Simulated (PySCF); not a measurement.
PySCF input:

```python
from pyscf import gto, scf, dft

mol = gto.M(
    atom='''
    Ca    0.16818963    0.03966886    0.10784314
    F     0.89604762    0.79497334   -1.62098023
    O    -1.19157903   -0.83678527    1.32656272
    H    -1.89558885   -1.25385498    1.81945753
    ''',
    basis='def2-tzvpd',
    charge=1,
    spin=1,
    verbose=4,
)

mf = dft.UKS(mol, xc='m062x').density_fit(auxbasis='def2-universal-jkfit')
mf.grids.level = 4
mf.conv_tol = 1e-9
mf.max_cycle = 100
mf.max_memory = 1500
mf.kernel()
if not mf.converged:
    mf = mf.newton()
    mf.kernel(mf.make_rdm1())
for _ in range(2):
    mo, _, stable, _ = mf.stability(return_status=True)
    if stable:
        break
    mf.kernel(mf.make_rdm1(mo, mf.mo_occ))
mf.analyze()
```

Problem. Predict the final energy.

Solution. -853.01511 Eh (M06-2X/def2-TZVPD).

This state (charge 1, doublet) is run at the relaxed geometry of the species with charge 0 and multiplicity 1.
